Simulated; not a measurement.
Consider the substitution at a C–Si bond: `CC[Si](N)(O)Cl` + NH₃ → `CCN` + `N[SiH](O)Cl`.

Calculated with an electronic-structure code (gas phase, PBE0-D4/def2-TZVP geometries, no zero-point term in ΔE). CBS: MP2 limit from def2 TZ/QZ plus the TZ coupled-cluster correction, frozen cores. This one scheme is used for every species. DFT in def2-TZVPP. B3LYP here is the variant with VWN-RPA as its local correlation; programs differ in this. HSE06 is defined as in plane-wave codes. One conformer a species, not always the lowest.

```
        level  ΔE (kJ/mol)
  LDA (SPW92)         74.5
    r2SCAN-D4         80.5
     B3LYP-D4         77.9
   r2SCAN0-D4         80.5
     HSE06-D4         79.0
      ωB97X-V         74.9
       r2SCAN         78.2
MP2/CBS(def2)         84.7
```

Q: What does CCSD(T)/CBS give? (Best estimate.)

A: the program gave: +79.7 kJ/mol. The listed levels differ from it by -5.2, 0.8, -1.8, 0.8, -0.7, -4.8, -1.5, 5.0 kJ/mol.

Largest T1 diagnostic among the species: 0.010.

The D4 term adds +11.2 kJ/mol with B3LYP and +6.6 kJ/mol with PBE0; it sums over pairs of atoms, weighted by their polarisabilities, and B3LYP, whose exchange is more repulsive, gets the larger term. Leaving LDA and LC-ωPBE aside and taking each functional with its dispersion term where it has one, the values, not all of them listed here, spread over 8.7 kJ/mol, from B2PLYP to B97M-V. LDA lies +3.2 kJ/mol from PBE without D4.

CCSD(T)/CBS has its own doubt, a few kJ/mol and more with outer-core shells, so smaller differences from it don't rank the levels.

Wall-clock times of runs on species here (4 to 14 atoms): PBE0-D4/def2-TZVPP single point (4 runs), 0.46 to 9.5 s each on 2 threads; PBE0-D4/def2-TZVP vibrational analysis (4 runs), 7.5 s to 2.4 min each on 2 threads, plus one NVIDIA H100 GPU for one of the runs. The processor was AMD EPYC 7R13 (where recorded). Some hosts and some GPUs were shared, so the times are rough. The program was a development build.
